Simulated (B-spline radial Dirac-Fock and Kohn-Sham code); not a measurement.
**How the levels of polonium move as electrons are removed**

Calculated with a B-spline atomic structure program, using relaxed Dirac-Fock hole states (ΔSCF) with Breit and QED corrections and a finite nucleus. Each ion is free and in its tabulated ground configuration. Electron correlation is not included.

Reference: Po²³⁺, [Kr] 4d10 4f14 5s1, with L2 16847.8 eV, L3 14417.8 eV, M5 3273.4 eV, N4 1068.4 eV, N5 1041.9 eV. Shifts from it, in eV (a dash: the subshell is empty, belongs to an open shell averaged over j, or its hole state is left out as unreliable):

| ion | configuration | L2 | L3 | M5 | N4 | N5 |
| --- | --- | --- | --- | --- | --- | --- |
| Po²⁴⁺ | [Kr] 4d10 4f14 | ? | ? | ? | ? | ? |
| Po²⁵⁺ | [Kr] 4d10 4f13 | +100.1 | +100.0 | +99.0 | +87.5 | +87.0 |
| Po²⁶⁺ | [Kr] 4d10 4f12 | +160.5 | +160.7 | +160.2 | +139.1 | +138.1 |
| Po²⁷⁺ | [Kr] 4d10 4f11 | +222.5 | +222.9 | +222.9 | +191.6 | +190.2 |
| Po²⁸⁺ | [Kr] 4d10 4f10 | +286.0 | +286.7 | +287.0 | +245.1 | +243.3 |
| Po²⁹⁺ | [Kr] 4d10 4f9 | +351.0 | +352.0 | +352.6 | +299.5 | +297.2 |
| Po³⁰⁺ | [Kr] 4d10 4f8 | +417.6 | +418.9 | +419.7 | +354.9 | +352.1 |

Q: Give the missing shifts for Po²⁴⁺.

A: L2 +41.2, L3 +40.9, M5 +39.4, N4 +36.9, N5 +36.8 (eV).
